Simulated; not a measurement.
Results of a calculation; reference values are marked as such.
Species: neutral tennessine. Configuration: [Rn] 5f14 6d10 7s2 7p5 (a chosen configuration; the ground configuration is not known). Code: a radial shooting solver on a logarithmic mesh with Libxc functionals. Model: scalar-relativistic Kohn-Sham, LDA (Slater exchange, VWN5 correlation), spin-polarised, spherical densities, finite nucleus; open shells are filled with parallel spins first (spin-orbit coupling, left out, can overturn this in heavy ions); Fermi nuclear charge, rms radius 6.13 fm (estimated from 0.836 A^(1/3) + 0.57 fm).

Unscreened Slater integrals over Kohn-Sham orbitals (hartree). They are taken over the spin-up orbitals.

\begin{tabular}{lr}
integral & value \\ \hline
F0(7p,7p) & 0.31848 \\
F2(7p,7p) & 0.17196 \\
F0(7p,7s) & 0.37102 \\
G1(7p,7s) & 0.17360 \\
F0(7p,6d) & 0.39200 \\
F2(7p,6d) & 0.13175 \\
G1(7p,6d) & 0.051993 \\
G3(7p,6d) & 0.043167 \\
F0(7s,7s) & 0.48128 \\
F0(7s,6d) & 0.54324 \\
G2(7s,6d) & 0.17904 \\
F0(6d,6d) & 0.66709 \\
F2(6d,6d) & 0.35940 \\
F4(6d,6d) & 0.24421 \\
\end{tabular}

Derived for the open shells (J is the average intra-shell exchange parameter used in DFT+U). 7p: J = F2/5 = 0.03439 hartree.

Run time: the run behind this took 0.48 s of wall time on one thread (processor not recorded).
